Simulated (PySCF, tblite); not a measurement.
Isomers of C5H10ClNSi2, one GFN2-xTB conformer each. Single-point energies are computed at PBE0/pcSseg-1 (PySCF, gas phase, no added dispersion term), electronic only.

Problem. Rank them by PBE0/pcSseg-1 energy, lowest first (kcal/mol).
A. `[N:1]#[C:2][Si@@H:3]1[CH2:4][CH2:5][C@@H:6]([Cl:7])[SiH2:8][CH2:9]1` with C2–Si3–C4–C5 -64°, Si3–C4–C5–C6 -62°, C4–C5–C6–Cl7 -57°, C5–C6–Si8–C9 -54°
B. `[CH3:1][NH:2][Si@H:3]1[CH:4]=[CH:5][SiH2:6][CH:7]=[C:8]1[Cl:9]` with C1–N2–Si3–C4 62°, N2–Si3–C4–C5 129°, C4–C5–Si6–C7 -13°, C5–Si6–C7–C8 12°, N2–Si3–C8–C7 -133°
C. `[N:1]#[C:2][C@@H:3]1[C@@H:4]([SiH2:5][SiH3:6])[CH2:7][C@@H:8]1[Cl:9]` with C3–C4–Si5–Si6 175°, C2–C3–C4–Si5 141°, C3–C4–C7–C8 -14°, C4–C7–C8–Cl9 134°, C2–C3–C8–C7 100°
D. `[CH2:1]=[CH:2][C@@:3]([SiH3:4])([C:5]#[N:6])[C@@H:7]([SiH3:8])[Cl:9]` with C1–C2–C3–Si4 -98°, C2–C3–C7–Si8 -48°
E. `[CH3:1][C@@H:2]1[SiH2:3][C@@H:4]([C:5]#[N:6])[Si@@H:7]1[CH2:8][Cl:9]` with C4–Si7–C8–Cl9 -41°, C1–C2–Si3–C4 -135°, C2–Si3–C4–C5 -106°, Si3–C4–Si7–C8 103°, C1–C2–Si7–C4 135°
F. `[CH:1]#[C:2][Si@@H:3]1[CH2:4][Si@H:5]([Cl:6])[CH2:7][N:8]1[CH3:9]` with C2–Si3–C4–Si5 -112°, Si3–C4–Si5–Cl6 117°, C4–Si5–C7–N8 -11°, Si5–C7–N8–C9 -178°
G. `[CH:1]#[C:2][Si@:3]([Cl:4])([SiH2:5][NH2:6])[C:7](=[CH2:8])[CH3:9]` with C2–Si3–Si5–N6 162°, Si3–Si5–N6–H 176° and -45°, C2–Si3–C7–C8 6°
H. `[CH2:1]=[CH:2][C@@:3]([SiH3:4])([C:5]#[N:6])[C@H:7]([SiH3:8])[Cl:9]` with C1–C2–C3–Si4 -93°, C2–C3–C7–Si8 -158°
I. `[N:1]#[C:2][Si@@H:3]1[CH2:4][CH2:5][C@H:6]([Cl:7])[SiH2:8][CH2:9]1` with C2–Si3–C4–C5 -175°, Si3–C4–C5–C6 64°, C4–C5–C6–Cl7 58°, C5–C6–Si8–C9 52°

Solution. A (0.0), F (0.1), I (0.8), G (17.8), E (22.5), B (23.0), C (50.3), D (59.3), H (61.6).

As drawn, the highest has a C=C bond outside aromatic rings, which the lowest lacks. Neighbours under 2.5 kcal/mol apart (N#C[Si@@H]1CC[C@@H](Cl)[SiH2]C1 and C#C[Si@@H]1C[Si@H](Cl)CN1C; C#C[Si@@H]1C[Si@H](Cl)CN1C and N#C[Si@@H]1CC[C@H](Cl)[SiH2]C1; C[C@@H]1[SiH2][C@@H](C#N)[Si@@H]1CCl and CN[Si@H]1C=C[SiH2]C=C1Cl; C=C[C@@]([SiH3])(C#N)[C@@H]([SiH3])Cl and C=C[C@@]([SiH3])(C#N)[C@H]([SiH3])Cl) can change places with a better method, another conformer or zero-point energy. N#C[Si@@H]1CC[C@@H](Cl)[SiH2]C1 and N#C[Si@@H]1CC[C@H](Cl)[SiH2]C1 are stereoisomers, 0.8 kcal/mol apart in the conformers taken. C=C[C@@]([SiH3])(C#N)[C@@H]([SiH3])Cl and C=C[C@@]([SiH3])(C#N)[C@H]([SiH3])Cl are stereoisomers, 2.3 kcal/mol apart in the conformers taken. GFN2-xTB itself gives, in the same order: 24.5, 0.0, 24.9, 25.5, 35.2, 22.1, 27.6, 29.5, 30.8. GFN2-xTB puts C#C[Si@@H]1C[Si@H](Cl)CN1C lowest instead; measured from each level's own lowest isomer, the values differ by up to 30.8 kcal/mol (C=C[C@@]([SiH3])(C#N)[C@H]([SiH3])Cl: 30.8 against 61.6).

Problem. Which frontier levels, dipoles and rotational constants go with these structures?

Solution. 
```csv
SMILES,"HOMO (eV, PBE0/pcSseg-1)",LUMO (eV),dipole (D),"A, B, C (MHz)"
N#C[Si@@H]1CC[C@@H](Cl)[SiH2]C1,-8.08,-0.36,2.20,"1673, 686.5, 625.0"
C#C[Si@@H]1C[Si@H](Cl)CN1C,-6.55,-0.18,1.37,"1371, 679.5, 566.6"
N#C[Si@@H]1CC[C@H](Cl)[SiH2]C1,-8.16,-0.43,4.52,"1576, 632.0, 571.5"
C#C[Si@](Cl)([SiH2]N)C(=C)C,-7.38,-1.00,1.48,"981.9, 785.0, 690.4"
C[C@@H]1[SiH2][C@@H](C#N)[Si@@H]1CCl,-8.04,-0.65,4.48,"1331, 750.0, 643.8"
CN[Si@H]1C=C[SiH2]C=C1Cl,-6.81,-0.93,1.66,"1147, 875.7, 522.6"
N#C[C@@H]1[C@@H]([SiH2][SiH3])C[C@@H]1Cl,-8.47,-0.67,4.98,"1924, 463.0, 411.3"
C=C[C@@]([SiH3])(C#N)[C@@H]([SiH3])Cl,-7.80,-0.60,2.30,"1098, 910.0, 691.1"
C=C[C@@]([SiH3])(C#N)[C@H]([SiH3])Cl,-7.89,-0.64,2.25,"1176, 878.9, 690.8"
```

Problem. What happens when harmonic zero-point energies from GFN2-xTB frequencies are added?

Solution. 
| SMILES | ZPE (kcal/mol) | electronic (kcal/mol) | with ZPE (kcal/mol) |
| --- | --- | --- | --- |
| N#C[Si@@H]1CC[C@@H](Cl)[SiH2]C1 | 84.2 | 0.0 | 0.0 |
| C#C[Si@@H]1C[Si@H](Cl)CN1C | 84.7 | 0.1 | 0.6 |
| N#C[Si@@H]1CC[C@H](Cl)[SiH2]C1 | 84.1 | 0.8 | 0.7 |
| C#C[Si@](Cl)([SiH2]N)C(=C)C | 82.7 | 17.8 | 16.4 |
| C[C@@H]1[SiH2][C@@H](C#N)[Si@@H]1CCl | 83.3 | 22.5 | 21.6 |
| CN[Si@H]1C=C[SiH2]C=C1Cl | 83.1 | 23.0 | 21.9 |
| N#C[C@@H]1[C@@H]([SiH2][SiH3])C[C@@H]1Cl | 80.7 | 50.3 | 46.9 |
| C=C[C@@]([SiH3])(C#N)[C@@H]([SiH3])Cl | 77.8 | 59.3 | 53.0 |
| C=C[C@@]([SiH3])(C#N)[C@H]([SiH3])Cl | 77.9 | 61.6 | 55.3 |

The zero-point energies span 6.9 kcal/mol. The order is unchanged.

Wall-clock times with 19 atoms in the input: PBE0/pcSseg-1 NMR shielding in PySCF (9 runs), 55 s to 1.9 min each. They ran on one thread of Arm Neoverse N1 or Arm Neoverse V1. Each time covers all that its run computed. The hosts were shared with other jobs, which can slow a run.
